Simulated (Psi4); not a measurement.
# Nuclear repulsion and electron count by hand

System: P$_{2}$, charge +1, doublet, at a GFN2-xTB geometry (a state made from the parent by changing its charge; the spin is typed, not shown lowest). Level: Psi4 1.11 with HF/3-21G. Sums are taken with unrounded values, so a last digit can differ.

Coordinates (Å):

```
atom        x        y         z
----  -------  -------  --------
P1    0.00000  0.00000  -0.98490
P2    0.00000  0.00000   0.98490
```

Problem. Work out the nuclear repulsion energy and the numbers of alpha and beta electrons.

Solution. In atomic units each pair adds Z_i Z_j / r_ij, with r in bohr (1 bohr = 0.529177 Å).
| pair | r (Å) | r (bohr) | Z_i Z_j | term (Eh) |
|---|---|---|---|---|
| P1-P2 | 1.9698 | 3.7224 | 225 | 60.4454 |
The sum is 60.4454 Eh; Psi4 gives 60.4454 Eh. The atomic numbers add up to 30, so at charge +1 there are 29 electrons; multiplicity 2 means 1 unpaired, so 15 alpha and 14 beta.
